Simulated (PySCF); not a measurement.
## Assignment exercise: C₄H₉InOS₂

Geometry:
| atom | x (Å) | y (Å) | z (Å) |
| --- | --- | --- | --- |
| In1 | 1.483 | -0.069 | 0.404 |
| C2 | 1.691 | -0.135 | 2.545 |
| H3 | 2.450 | 0.587 | 2.879 |
| H4 | 1.993 | -1.140 | 2.873 |
| H5 | 0.726 | 0.121 | 3.004 |
| C6 | 2.684 | -0.493 | -1.331 |
| H7 | 2.074 | -0.334 | -2.232 |
| H8 | 3.032 | -1.536 | -1.312 |
| H9 | 3.560 | 0.170 | -1.368 |
| S10 | -0.112 | 1.925 | -0.191 |
| C11 | -1.276 | 0.698 | -0.391 |
| O12 | -2.471 | 1.114 | -0.747 |
| C13 | -3.523 | 0.183 | -0.941 |
| S14 | -0.953 | -0.959 | -0.157 |
| H15 | -4.398 | 0.776 | -1.230 |
| H16 | -3.263 | -0.534 | -1.734 |
| H17 | -3.723 | -0.372 | -0.011 |

Theoretical values (PySCF): shielding tensors at KT2/pcSseg-1 (def2-TZVP on In) (GIAO), coordinates at the PBE0-D3(BJ)/def2-SVP level. No solvent, scalar relativity only through the core potential, one averaged value for each set of equivalent atoms, one conformer.

References, each an isolated molecule treated in the same way: $^{13}$C, $^{1}$H vs TMS.

Question: Assign these signals to the numbered atoms. $^{13}$C{$^{1}$H} NMR (computed): δ 215.1 (C), 59.5 (CH3), -2.2 (CH3).

Answer: 
| δ (ppm) | atoms | environment | reason |
| --- | --- | --- | --- |
| 215.1 | C11 | carbon bonded to O, 2 S | – |
| 59.5 | C13 | carbon bonded to O, 3 H | – |
| -2.2 | C2/C6 | carbon bonded to In, 3 H | – |

Question: Assign these signals to the numbered atoms. $^{1}$H NMR (400 MHz, computed): δ 3.96 (s, 3H), 0.36 (s, 6H).

Answer: 
3.96 → H15/H16/H17, hydrogen on a carbon bonded to O
0.36 → H3/H4/H5/H7/H8/H9, hydrogen on a carbon bonded to In

In is described by an effective core potential, so it has no shielding of its own here; spin–orbit effects on the atoms bonded to it, which can be large, are absent, and the values of these neighbours are rough. Shifts are as computed, not scaled to solution data. Of 1211 compounds with measured shifts, 218 miss one by over three times the rms of a fit or turn the order of signals round; such compounds aren't used in these exercises. No couplings were computed; multiplicities are counted from neighbouring protons, with m where these are inequivalent, close in shift, in a saturated or five-membered ring or joined by F or P, and br s for small geminal =CH2 splittings.

The KT2/pcSseg-1 In:def2-TZVP NMR shielding run behind this (17 atoms in its input) took 2.6 min (wall time) on one thread of AMD EPYC, with a peak memory of 1.1 GiB. The host was shared, so the time is rough.
